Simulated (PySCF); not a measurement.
From a computed spectrum to the compound

A species of 5 atoms with charge 1 has these harmonic modes (PBE0, small Gaussian bases with core potentials, PySCF 2.14.0):

```tsv
cm⁻¹	km/mol	symmetry
59	6.3	a1
138	0.0	a2
141	1.2	b2
142	9.4	b1
195	6.7	a1
472	196.4	b2
476	46.0	a1
2055	1216.8	b2
2086	364.0	a1
```

(1) Which species is it, and in which structure?

## Answers

(1) [Eu(NC)2]+ (singlet in the valence; each metal's 4f electrons, 6 of them, lie in its core potential, out of spins and levels):
```xyz
5

Eu    0.0000    0.0000   -0.3913
N     1.7573    0.0000    0.8212
C     2.7192    0.0000    1.5349
N    -1.7573    0.0000    0.8212
C    -2.7192    0.0000    1.5349
```
Ideal gas at 298.15 K and 1 bar: S = 370.1 J/(mol K), Cp = 84.3 J/(mol K), H − H(0 K) = 20.0 kJ/mol (rigid rotor, harmonic modes, spin degeneracy alone, that of the 4f electrons in the core included; the modes under 60 cm⁻¹ make these uncertain). An lcecp potential fixes the number of 4f electrons, so in runs with it no electron can move into or out of that shell.
 The answer isn't unique; the calculation gave this one.

The PySCF run behind this (5 atoms in its input) took 24 s of wall time on 2 threads of Intel Xeon 6975P-C (Granite Rapids). The host was shared with other jobs, which can slow a run.
